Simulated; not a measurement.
Reactions of C2H8ClGeNSi, SMILES `C=C[N]([GeH3])[SiH2]Cl`.

Isolated molecules relaxed with PBE0-D4/def2-TZVP; ΔE leaves out vibrations. CCSD(T)/CBS is the MP2 limit (def2-TZVPP, def2-QZVPP) plus CCSD(T) − MP2 in def2-TZVPP, frozen cores. This one scheme is used for every species. DFT in def2-TZVPP. For Ge, Se outer-core shells are correlated without core-valence functions, which leaves a few kJ/mol of doubt a bond. Scalar relativity is left out up to krypton. One conformer a species, not always the lowest. Close contacts that the SMILES don't draw, and that count in the energies: Cl···B 2.15 Å in `BC(F)Cl`; Cl···B 2.11 Å in `B[C](F)(Cl)[GeH3]`.

| reaction | CCSD/CBS(def2) (kJ/mol) | ωB97X-V (kJ/mol) | MP2/CBS(def2) (kJ/mol) | CCSD(T)/CBS(def2) (kJ/mol) |
| --- | --- | --- | --- | --- |
| `C=C[N]([GeH3])[SiH2]Cl` + `BC#N` → `N#C[SiH2]Cl` + `B[N]([GeH3])C=C` | -58 | -57 | -57 | -59 |
| `C=C[N]([GeH3])[SiH2]Cl` + `O[SiH2]F` → `F[SiH2][O][GeH3]` + `C=CN[SiH2]Cl` | -28 | -33 | -19 | -24 |
| `C=C[N]([GeH3])[SiH2]Cl` + `S[Si](Cl)(Cl)Cl` → `Cl[SiH2]S[Si](Cl)(Cl)Cl` + `C=C[NH][GeH3]` | 10 | 5 | 6 | 10 |
| `C=C[N]([GeH3])[SiH2]Cl` + `C[NH][GeH2][Cl]` → `C[N]([SiH2]Cl)[GeH2][Cl]` + `C=C[NH][GeH3]` | 4 | 1 | 5 | 5 |
| `C=C[N]([GeH3])[SiH2]Cl` + `[GeH3][SeH]` → `C=C[Se][GeH3]` + `Cl[SiH2][NH][GeH3]` | -3 | 2 | -4 | -2 |
| `C=C[N]([GeH3])[SiH2]Cl` + `O=CO` → `O=C[O][GeH3]` + `C=CN[SiH2]Cl` | -23 | -28 | -17 | -20 |
| `C=C[N]([GeH3])[SiH2]Cl` + `BC(F)Cl` → `B[C](F)(Cl)[GeH3]` + `C=CN[SiH2]Cl` | 33 | 30 | 37 | 33 |
| `C=C[N]([GeH3])[SiH2]Cl` + `[NH2][GeH2][Cl]` → `Cl[SiH2][NH][GeH2][Cl]` + `C=C[NH][GeH3]` | 3 | 1 | 8 | 6 |
| `C=C[N]([GeH3])[SiH2]Cl` + `N[SiH3]` → `[SiH3]N[SiH2]Cl` + `C=C[NH][GeH3]` | -1 | -4 | 4 | 2 |
| `C=C[N]([GeH3])[SiH2]Cl` + `N[SiH3]` → `N[SiH2][SiH2]Cl` + `C=C[NH][GeH3]` | 77 | 69 | 89 | 79 |

Largest T1 diagnostic: 0.016, for `O=CO`.

Wall times of runs on species here (5 to 14 atoms): PBE0-D4/def2-TZVPP single point (24 runs), 0.6 to 9 s each on 2 to 4 threads, plus one NVIDIA H100 GPU for 5 of the runs; PBE0-D4/def2-TZVP vibrational analysis (18 runs), 11 s to 3.3 min each on 2 to 4 threads. They ran on various AMD EPYC, Arm Neoverse and Intel Xeon processors (where recorded). Some hosts and some GPUs were shared, so the times are rough. The program was a development build.
